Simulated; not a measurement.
A set of 12 reactions (ligand exchange), with CCSD(T)/CBS values in kJ/mol:

```tsv
reaction	ΔE
`Cl[SiH2][GeH2][Cl]` + NH₃ → `[NH2][GeH2][Cl]` + `[SiH3]Cl`	-3.7
`[CH3][Zr]([Cl])([Cl])[Cl]` + HI → `[Cl][Zr]([Cl])([Cl])[I]` + CH₄	-194.4
`[SiH3][SiH2]O[SiH2]S` + H₂Se → `S[SiH2][SeH]` + `O[SiH2][SiH3]`	55.9
`N[SiH2]S[SiH3]` + `OC1=CS1` → `[SiH3]OC1=CS1` + `N[SiH2]S`	-28.8
`CC[SiH](Cl)Cl` + `OC(F)(F)F` → `FC(F)(F)O[SiH](Cl)Cl` + `CC`	-84.9
`C[Se]B[SiH3]` + `O[SiH3]` → `[SiH3]BO[SiH3]` + `C[SeH]`	-19.8
`[SiH3][GeH2][GaH2]` + `[SH][AlH][SH]` → `[SiH3][S][AlH][SH]` + `[GaH2][GeH3]`	-34.5
`CBC[SiH2]O` + `BNC` → `BN(C)BC` + `C[SiH2]O`	-75.6
`[SiH3]/N=C1\C[SiH2]1` + `[OH][Mg][F]` → `[F][Mg][O][SiH3]` + `N=C1C[SiH2]1`	-87.6
`[BH2][SnH2][NH2]` + CH₃OH → `C[O][SnH2][NH2]` + BH₃	-36.5
`B[NH][GaH2]` + `O[SiH3]` → `[SiH3][O][GaH2]` + `BN`	-41.4
`FB[SiH3]` + `NBS` → `[SiH3]NBS` + `BF`	-71.2
```

Isolated molecules relaxed with PBE0-D4/def2-TZVP; ΔE leaves out vibrations. CCSD(T)/CBS adds triple-zeta CCSD(T) − MP2 to the extrapolated MP2 energy (def2 sets, frozen cores). This one scheme is used for every species. Functionals use def2-TZVPP. B3LYP here is the variant with VWN-RPA as its local correlation; programs differ in this. def2 core potentials past Kr. For Ga, Ge, I, Mg, Se, Sn, Zr outer-core shells are correlated without core-valence functions, which leaves a few kJ/mol of doubt a bond. Scalar relativity is left out up to krypton. Each species was taken in one conformer, which may not be the lowest.

(1) Give the mean, mean absolute and largest difference (level minus CCSD(T)/CBS, kJ/mol) for: PBE-D4, r2SCAN-D4, PBE0-D4, ωB97X-V, ωB97M-V, B2PLYP, PBE0, B3LYP, HF/def2-TZVPP, SCS-MP2/def2-TZVPP, CCSD(T)/def2-TZVPP, HF/def2-QZVPP, MP2/def2-QZVPP, MP2/CBS(def2). (An estimate is asked.)

The largest T1 diagnostic in the set is 0.015, for `[Cl][Zr]([Cl])([Cl])[I]` (customary mark 0.02).

CCSD(T)/CBS is a level of theory with its own doubt, and the functionals carry their triple-zeta basis error, so these figures describe this set and don't rank the functionals.

Answers

(1) The calculation gave: 
```
             level   mean  mean absolute  largest
            PBE-D4    7.6           10.3     21.3
         r2SCAN-D4    1.8            3.5      9.4
           PBE0-D4    5.5            7.3     14.1
           ωB97X-V    0.3            3.9    -11.0
           ωB97M-V    0.4            3.6    -10.0
            B2PLYP   -2.5            3.3     -9.0
              PBE0    5.1            7.8     16.9
             B3LYP   -0.7            5.2    -14.5
     HF/def2-TZVPP   -9.4           12.0    -32.0
SCS-MP2/def2-TZVPP   -4.5            5.4    -12.3
CCSD(T)/def2-TZVPP   -0.2            2.1     -4.9
     HF/def2-QZVPP  -10.4           13.2    -33.8
    MP2/def2-QZVPP   -3.1            4.4    -16.1
     MP2/CBS(def2)   -2.7            5.0    -16.5
```

Wall times of runs on species here (2 to 14 atoms): PBE-D4/def2-TZVPP single point (47 runs), 0.3 to 11 s each on 2 to 4 threads, plus one NVIDIA H100 GPU for one of the runs; B97M-V/def2-TZVPP single point (41 runs), 0.9 to 25 s each on 2 to 4 threads; MP2/def2-QZVPP single point (34 runs), 3.6 to 39 s each on 2 to 4 threads, plus one NVIDIA H100 GPU for 3 of the runs; PBE0-D4/def2-TZVP vibrational analysis (40 runs), 1.7 s to 3.4 min each on 2 to 4 threads, plus one NVIDIA H100 GPU for one of the runs. They ran on various AMD EPYC, Arm Neoverse and Intel Xeon processors (where recorded). Some hosts and some GPUs were shared with other jobs. The program was a development build.
